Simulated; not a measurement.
Results of a calculation; reference values are marked as such.
The nobelium ion No20+, 82 electrons, occupied as [Hg] 5f2.

Code: a radial shooting solver on a logarithmic mesh with Libxc functionals. Model: Dirac Kohn-Sham, Slater X-alpha with alpha = 0.903, spin-unpolarised, spherical densities, finite nucleus; open shells fill j = l - 1/2 first; Fermi nuclear charge, rms radius 5.9 fm (estimated from 0.836 A^(1/3) + 0.57 fm).

Energy parts (eV):
part                   energy
total             -1001118.61
kinetic            1308710.00
electron-nucleus  -2618893.54
Hartree             328917.47
exchange            -19852.54

Orbitals (lengths in bohr, moments of r in powers of bohr; <r^-3> diverges for s and p1/2):
[
 {"orbital": "1s1/2", "occ.": "2", "eigenvalue (eV)": "-150297.2", "<r^-3>": "-", "small-component weight": "1.63e-01"},
 {"orbital": "2s1/2", "occ.": "2", "eigenvalue (eV)": "-29690.45", "<r^-3>": "-", "small-component weight": "3.93e-02"},
 {"orbital": "2p1/2", "occ.": "2", "eigenvalue (eV)": "-28831.47", "<r^-3>": "-", "small-component weight": "3.97e-02"},
 {"orbital": "2p3/2", "occ.": "4", "eigenvalue (eV)": "-22306.54", "<r^-3>": "52040", "small-component weight": "3.19e-02"},
 {"orbital": "3s1/2", "occ.": "2", "eigenvalue (eV)": "-8105.526", "<r^-3>": "-", "small-component weight": "1.37e-02"},
 {"orbital": "3p1/2", "occ.": "2", "eigenvalue (eV)": "-7695.011", "<r^-3>": "-", "small-component weight": "1.37e-02"},
 {"orbital": "3p3/2", "occ.": "4", "eigenvalue (eV)": "-6147.938", "<r^-3>": "13560", "small-component weight": "1.14e-02"},
 {"orbital": "3d3/2", "occ.": "4", "eigenvalue (eV)": "-5495.134", "<r^-3>": "2444", "small-component weight": "1.13e-02"},
 {"orbital": "3d5/2", "occ.": "6", "eigenvalue (eV)": "-5201.822", "<r^-3>": "1755", "small-component weight": "1.08e-02"},
 {"orbital": "4s1/2", "occ.": "2", "eigenvalue (eV)": "-2532.200", "<r^-3>": "-", "small-component weight": "5.22e-03"},
 {"orbital": "4p1/2", "occ.": "2", "eigenvalue (eV)": "-2337.551", "<r^-3>": "-", "small-component weight": "5.13e-03"},
 {"orbital": "4p3/2", "occ.": "4", "eigenvalue (eV)": "-1910.029", "<r^-3>": "3825", "small-component weight": "4.25e-03"},
 {"orbital": "4d3/2", "occ.": "4", "eigenvalue (eV)": "-1601.054", "<r^-3>": "663.9", "small-component weight": "4.03e-03"},
 {"orbital": "4d5/2", "occ.": "6", "eigenvalue (eV)": "-1525.511", "<r^-3>": "462.1", "small-component weight": "3.83e-03"},
 {"orbital": "4f5/2", "occ.": "6", "eigenvalue (eV)": "-1118.422", "<r^-3>": "122.2", "small-component weight": "3.50e-03"},
 {"orbital": "4f7/2", "occ.": "8", "eigenvalue (eV)": "-1096.895", "<r^-3>": "112.6", "small-component weight": "3.42e-03"},
 {"orbital": "5s1/2", "occ.": "2", "eigenvalue (eV)": "-933.5105", "<r^-3>": "-", "small-component weight": "1.92e-03"},
 {"orbital": "5p1/2", "occ.": "2", "eigenvalue (eV)": "-849.7971", "<r^-3>": "-", "small-component weight": "1.83e-03"},
 {"orbital": "5p3/2", "occ.": "4", "eigenvalue (eV)": "-729.0886", "<r^-3>": "1093", "small-component weight": "1.52e-03"},
 {"orbital": "5d3/2", "occ.": "4", "eigenvalue (eV)": "-602.3763", "<r^-3>": "174.0", "small-component weight": "1.34e-03"},
 {"orbital": "5d5/2", "occ.": "6", "eigenvalue (eV)": "-582.8211", "<r^-3>": "120.8", "small-component weight": "1.28e-03"},
 {"orbital": "6s1/2", "occ.": "2", "eigenvalue (eV)": "-448.2932", "<r^-3>": "-", "small-component weight": "7.75e-04"},
 {"orbital": "5f5/2", "occ.": "2", "eigenvalue (eV)": "-430.6412", "<r^-3>": "26.22", "small-component weight": "1.00e-03"},
 {"orbital": "5f7/2", "occ.": "0", "eigenvalue (eV)": "-426.0909", "<r^-3>": "24.20", "small-component weight": "9.82e-04"}
]

The highest occupied level is 5f5/2 at -430.64 eV. The electron density at the nucleus is 1.45e+07 e/bohr^3. Summed over all electrons, <r^2> = 14.83 bohr^2, which gives a Langevin (diamagnetic) susceptibility term of -11.7 x 10^-6 cm^3/mol. The density falls to 0.001 e/bohr^3 at r = 1.90 bohr. For comparison, the ionisation energy in NIST's Atomic Spectra Database is 448 eV (theoretical). In exact Kohn-Sham theory the highest level is minus the ionisation energy, but local and semilocal functionals leave it too shallow, through self-interaction and a potential that decays too fast; potentials with the right tail come closer.

Beside tabulated values, note that spin-unpolarised runs miss the spin-polarisation part of the exchange energy of open shells.

Cost: the run behind this took 0.22 s of wall time on one thread (processor not recorded).
